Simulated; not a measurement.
Values are calculated unless marked as measured or tabulated.
N+, configuration [He] 2s2 3d2 (not the ground configuration).

Code: a radial shooting solver on a logarithmic mesh with Libxc functionals. Model: scalar-relativistic Kohn-Sham, AM05, spin-polarised, spherical densities, finite nucleus; open shells are filled with parallel spins first; Fermi nuclear charge, rms radius 2.5582 fm.

Energy parts (eV):
total: -1407.286
kinetic: 1403.713
electron-nucleus: -3145.169
Hartree: 475.402
exchange-correlation: -141.232

Orbitals (lengths in bohr, moments of r in powers of bohr; <r^-3> diverges for s and p1/2; r(90%) holds 90 % of the orbital's charge):
orbital  occ.  eigenvalue (eV)  r(90%)   <r^-3>
1s up       1        -430.3946   0.411        -
1s down     1        -430.4102   0.411        -
2s up       1         -50.7778    1.75        -
2s down     1         -50.3778    1.73        -
3d up       2          -6.1416    5.64  0.07794

The highest occupied level is 3d up at -6.142 eV. The density falls to 0.001 e/bohr^3 at r = 4.87 bohr. Spin moment in Bohr magnetons: 2.

Run on one thread of a shared host, so times are rough (Arm Neoverse N1): 0.1 s of CPU time, 0.1 s wall, 13 iterations on 2189 mesh points.
